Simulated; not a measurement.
CHOS (SMILES O=C=[SH+]), charge +1, singlet, geometry from GFN2-xTB.

Here is a job for the program.
Input:
```yaml
crystal:
  periodic: [false, false, false]
  atoms:
    - {symbol: O, position_ang: [1.65943916, -0.41995957, 0.20770173]}
    - {symbol: C, position_ang: [0.57320951, -0.15369142, 0.08329200]}
    - {symbol: S, position_ang: [-0.95546310, 0.29395335, -0.18938823]}
    - {symbol: H, position_ang: [-1.42736083, -0.42142851, 0.86884578]}
basis:
  gaussian:
    orbitals: 6-311G__.json
hamiltonian:
  xc: cam_b3lyp
total_charge: 1
```
The basis file holds 6-311G** in the JSON format of the Basis Set Exchange.

Problem. What is the computed total energy (CAM-B3LYP/6-311G** in the program)?

Solution. -511.7808 Eh
